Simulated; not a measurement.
Values are calculated unless marked as measured or tabulated.
Species: the neptunium ion Np82+. Configuration: [Ne] 3s1 (the NIST ground configuration). Code: a radial shooting solver on a logarithmic mesh with Libxc functionals. Model: Dirac Kohn-Sham, PBE, spin-unpolarised, spherical densities, finite nucleus; Fermi nuclear charge, rms radius 5.7436 fm.

Radial electron density D(r) = 4 pi r^2 rho(r):

```
   r/bohr * D(r) (the largest magnitude, 148, reaches the edge; | marks zero)
 0.001021 |        *
 0.001142 |         *
 0.001267 |           *
 0.001406 |             *
 0.001572 |               *
 0.001745 |                 *
 0.001952 |                   *
 0.002165 |                     *
 0.002403 |                        *
 0.002688 |                           *
 0.002982 |                              *
 0.003309 |                                 *
 0.003701 |                                    *
 0.004107 |                                       *
 0.004593 |                                          *
 0.005097 |                                            *
 0.005656 |                                               *
 0.006326 |                                                 *
 0.007019 |                                                  *
 0.007851 |                                                   *
 0.008711 |                                                   *
 0.009666 |                                                  *
  0.01081 |                                                 *
    0.012 |                                               *
  0.01331 |                                              *
  0.01489 |                                           *
  0.01652 |                                          *
  0.01848 |                                         *
   0.0205 |                                        *
  0.02275 |                                         *
  0.02545 |                                            *
  0.02824 |                                              *
  0.03133 |                                                 *
  0.03505 |                                                    *
  0.03889 |                                                      *
  0.04349 |                                                      *
  0.04826 |                                                   *
  0.05355 |                                               *
   0.0599 |                                        *
  0.06646 |                                *
  0.07434 |                        *
  0.08249 |                 *
  0.09153 |            *
   0.1024 |        *
   0.1136 |      *
    0.126 |    *
    0.141 |   *
   0.1564 |  *
    0.175 | *
   0.1942 |*
   0.2154 |*
    0.241 *
   0.2674 *
   0.2967 *
   0.3318 *
   0.3682 *
   0.4118 *
```

D(r) has 2 maxima, at r = 0.00837, 0.0408 bohr, and minima at 0.0197 bohr, inside which lie 2.18 electrons.

Run time: the run behind this needed 0.05 s (wall time) on one thread (processor not recorded).
